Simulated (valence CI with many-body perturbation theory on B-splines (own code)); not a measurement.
# Questions on Hs³⁷⁺

Method: relativistic CI+MBPT: three valence electrons over a frozen Dirac-Fock core [Xe] 4f14, a basis of 9 s, 9 p, 10 d, 8 f, 5 g, 3 h, 1 i functions for each j, with the one-electron correlation potential Σ1, the two-electron term Σ2, the three-electron term Σ3, Breit, model QED; selected CI, second order for the rest (own B-spline code, finite nucleus).

The last digits are not significant, and no measured levels were compared; by estimate large intervals hold to a few tenths of a per cent, small ones and those within an open d or f shell to about a per cent. Only levels of the ground parity were solved; by the run's estimate the other parity begins above the list, which can be wrong where configurations are misplaced.

Levels are named by their leading jj configuration (3d3/2^4 stands for four electrons in 3d with j = 3/2), which in mixed levels can hold well under half, so a name can repeat and another be missing.

Rates and lifetimes use the calculated energies. Strong lines usually hold to 10 to 20 %, long lifetimes can be off by a factor of two.

(1) What is the ground level?

(2) What is the ionisation energy?

(3) How well does LS coupling describe the low levels?

(4) Name the longest-lived excited levels whose lifetime is computed, and their main decay.

Answers

(1) (5d3/2^3) J=3/2, composition 41 % 5d³ ²D + 41 % 5d³ ⁴F + 12 % 5d³ ²P, g = 0.750.

(2) 1295.8 eV; NIST lists 1294 ± 4 eV (theoretical).

(3) Among the lowest 19 levels the leading LS term, summed over configurations, holds 57 % on average. For single configurations the figures are 57 % in LS and 99 % in jj coupling. Terms mix most in the J = 3/2 level at 251760 cm⁻¹, where the leading one holds 38 %.

(4) (5d3/2^2 5d5/2) J=9/2 at 265270 cm⁻¹ lives 9330 s, mostly by E2 to (5d3/2^2 5d5/2) J=5/2.

The calculation behind this took 56 s (wall time) on one thread of Intel Xeon 6975P-C (Granite Rapids). The host was shared, so the time is rough.
